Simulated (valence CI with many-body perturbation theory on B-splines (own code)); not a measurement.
The numbers below are computed, except where a source is named.
Basis-set convergence for Ds79+

Method: relativistic CI+MBPT: three valence electrons over a frozen Dirac-Fock core [Ar] 3d10, radial functions for each j: 9 s, 9 p, 8 d, 6 f, 3 g, 1 h, with the one-electron correlation potential Σ1 (screened to all orders), the two-electron term Σ2, the three-electron term Σ3, Breit, model QED; selected single and double excitations, second order for the rest, scaled by the run's own slope (own B-spline code, finite nucleus).

The last digits are not significant, and no measured levels were compared; by estimate large intervals hold to a few tenths of a per cent, small ones and those within an open d or f shell to about a per cent.

The reference run has the lowest level (4s^2 4p1/2) J=1/2 and an ionisation energy of 7351.01 eV. Its largest variational space holds 9337 state functions.

Levels are named by their leading jj configuration (3d3/2^4 stands for four electrons in 3d with j = 3/2), which in mixed levels can hold well under half, so a name can repeat and another be missing. Letters in brackets count levels of one name in rising energy.

Changed runs:
A. basis 6 s, 6 p, 5 d, 3 f, 1 g
B. basis 5 s, 5 p, 4 d, 2 f

Excitation energies of the reference run in cm⁻¹, and shifts in cm⁻¹:

```
                     Level  Reference       A      B
        (4s 4p1/2^2) J=1/2    1654210    +8.1    +91
        (4s^2 4p3/2) J=3/2    6987370     -87   -281
(4s 4p1/2 4p3/2) J=3/2 [a]    8431330    -244   -892
    (4s 4p1/2 4p3/2) J=5/2    8559120     -70   -276
(4s 4p1/2 4p3/2) J=3/2 [b]    8713610     -18   +1.7
    (4s 4p1/2 4p3/2) J=1/2    8738990     -20    +28
        (4s^2 4d3/2) J=3/2    9410550     +44   +671
     (4p1/2^2 4p3/2) J=3/2   10360500     -92   -244
        (4s^2 4d5/2) J=5/2   10660300     -29   +384
(4s 4p1/2 4d3/2) J=3/2 [a]   10729600    -255   -637
    (4s 4p1/2 4d3/2) J=5/2   10855300     -87    +19
    (4s 4p1/2 4d3/2) J=1/2   11039100     +14   +677
    Ionisation energy (eV)    7351.01  -0.044  -0.13
```

Run times: 3 timed runs behind this took 22 to 35 s of wall time each, on one thread of Arm Neoverse V1. The hosts were shared with other jobs, which can slow a run.
